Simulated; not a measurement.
`[CH3][W](=[O])(=[O])[F]` + `C=[CH][SnH2][CH3]` → `[CH3][W]([CH3])(=[O])=[O]` + `C=[CH][SnH2][F]` at 600 K and 1 bar (redistribution).

Calculated with an electronic-structure code (gas phase, PBE0-D4/def2-TZVP geometries, no zero-point term in ΔE). CCSD(T)/CBS adds triple-zeta CCSD(T) − MP2 to the extrapolated MP2 energy (def2 sets, frozen cores). Elements past krypton have def2 core potentials. For Sn, W outer-core shells are correlated without core-valence functions, which leaves a few kJ/mol of doubt a bond. One conformer a species, not always the lowest.

```
                    species  CCSD(T)/CBS energy (Eh)  H − E (kJ/mol)  S (J/(mol·K))
  `[CH3][W](=[O])(=[O])[F]`               -357.10971           171.4          427.9
        `C=[CH][SnH2][CH3]`               -332.95755           305.2          455.8
`[CH3][W]([CH3])(=[O])=[O]`               -297.12079           268.9          468.3
          `C=[CH][SnH2][F]`               -392.92056           205.6          420.4
```

H − E and S are ideal-gas, rigid-rotor, harmonic terms from PBE0-D4/def2-TZVP, for one conformer and one mirror image of each species. 1 Eh = 2625.50 kJ/mol, R = 8.31446 J/(mol·K).

Task: By hand: ΔE, ΔH, ΔS and ΔG.

Result: ΔE = (-297.12079) + (-392.92056) − (-357.10971) − (-332.95755) = 0.02591 Eh = 68.0 kJ/mol. Δ(H − E) = 268.9 + 205.6 − 171.4 − 305.2 = -2.1, so ΔH = 65.9 kJ/mol. ΔS = 468.3 + 420.4 − 427.9 − 455.8 = 5.0 J/(mol·K). ΔG = 65.9 − 600 × (5.0)/1000 = 62.9 kJ/mol.

Task: By hand: the equilibrium constant, and the temperature at which ΔG would vanish if ΔH and ΔS stayed fixed.

Result: log₁₀ K = −ΔG/(RT ln 10) = -5.5. ΔG = 0 at ΔH/ΔS = 13180 K, far beyond where these terms or the molecules hold.

The number of gas molecules stays the same, so ΔS is small and ΔH decides. A doubt of 5 kJ/mol in ΔE shifts log₁₀ K by 0.4 here. Other conformers and mirror images would add mixing entropy, several J/(mol·K) or more a flexible species. These are equilibria of isolated gas molecules and say nothing of rates. Largest T1 diagnostic: 0.023 (customary marks: 0.02 for closed shells, 0.045 for open ones).

Wall-clock times of runs on species here (8 to 12 atoms): PBE0-D4/def2-TZVP relaxation (4 runs), 10 to 48 s each; PBE0-D4/def2-TZVP vibrational analysis (4 runs), 35 s to 2.8 min each. They ran on 4 threads of various AMD EPYC, Arm Neoverse and Intel Xeon processors. The hosts were shared, and the program was a development build.
